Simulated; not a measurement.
Input file:

```yaml
crystal:
  periodic: [false, false, false]
  atoms:
    - { symbol: B, position_ang: [0.0, 0.0, 0.0] }
    - { symbol: C, position_ang: [0.0, 0.0, 1.95] }
    - { symbol: H, position_ang: [-0.9996, -0.3092, 2.3205] }
    - { symbol: H, position_ang: [0.7676, -0.7111, 2.3205] }
    - { symbol: H, position_ang: [0.232, 1.0203, 2.3205] }
    - { symbol: H, position_ang: [1.0305, 0.0, -0.595] }
    - { symbol: H, position_ang: [-1.0305, 0.0, -0.595] }
    - { symbol: O, position_ang: [-0.219, -1.6079, 0.5392] }
    - { symbol: C, position_ang: [-0.7634, -2.6617, -0.2415] }
    - { symbol: H, position_ang: [-0.1565, -3.5801, -0.099] }
    - { symbol: H, position_ang: [-1.8088, -2.8567, 0.0767] }
    - { symbol: H, position_ang: [-0.7512, -2.3734, -1.3133] }
    - { symbol: H, position_ang: [-0.1495, -1.0979, 1.5797] }
basis:
  gaussian: { orbitals: "6-31G*" }
hamiltonian:
  xc: revpbe
  dispersion: d4
relax:
  f_tol: 0.15
  max_steps: 25
  restrain:
    - { distance: [0, 7], at: 1.41, k: 30.0 }
    - { distance: [12, 1], at: 1.11, k: 30.0 }
    - { distance: [0, 1], at: 2.8, k: 30.0 }
    - { distance: [12, 7], at: 2.21, k: 30.0 }
output:
  orbitals: {}
```

Command:

```bash
$ dft run input.yaml --threads 1 --pin off --max-ram 2048MiB --backend cpu --events-out ev --progress --plain --runs-dir out
```

Hardware: 1 thread of Intel(R) Xeon(R) Platinum 8559C (Emerald Rapids), on a shared host.

**Question.** Roughly how long does this run take, and how much memory?

**Answer.** 29 s, with a peak of 0.14 GiB, for 18 ionic steps.
